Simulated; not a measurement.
All-electron atom: Bk3+ in [Rn] 5f8. All-electron calculation, Dirac Kohn-Sham, PBE, spin-unpolarised, spherical densities, finite nucleus; open shells are shared between the two j in proportion to 2j + 1; Fermi nuclear charge, rms radius 5.82 fm (estimated from 0.836 A^(1/3) + 0.57 fm). Program: a radial shooting solver on a logarithmic mesh with Libxc functionals.

X-ray form factor f0, the Fourier transform of the density (f0(0) = 94):

sin(theta)/lambda (1/angstrom),f0 (electrons)
0.05,93.097
0.1,90.549
0.15,86.779
0.2,82.312
0.25,77.630
0.3,73.077
0.4,64.995
0.5,58.405
0.6,52.972
0.8,44.394
1,37.897
1.25,31.643
1.5,26.632
2,19.330

Run time: the calculation behind this took 0.18 s of wall time on one thread (processor not recorded).
